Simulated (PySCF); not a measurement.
B(Br)(OH)(NH2) (BBrH3NO), SMILES OB(N)Br. Atoms are numbered in the order given.

```xyz
7

B      0.0491    -0.9704     0.0000
Br    -0.0301     0.9834     0.0000
O      1.2575    -1.5969     0.0000
H      1.9992    -0.9839     0.0000
N     -1.1483    -1.6927     0.0000
H     -1.1533    -2.7051     0.0000
H     -2.0580    -1.2542     0.0000
```

Coordinates come from a ωB97X-D3(BJ)/def2-SVP optimisation. Other conformers were not sampled.

These are HF/def2-TZVPD (PySCF) values and carry that method's errors.

Mulliken values depend strongly on the basis, most of all with diffuse functions as here. Atomic charges (e):

```
atom  meta-Löwdin  Mulliken    IAO
----  -----------  --------  -----
B1           0.45      0.67   0.48
Br2         -0.21     -0.38  -0.17
O3          -0.58     -0.57  -0.63
H4           0.37      0.33   0.39
N5          -0.53     -0.43  -0.65
H6           0.25      0.19   0.28
H7           0.25      0.19   0.29
```
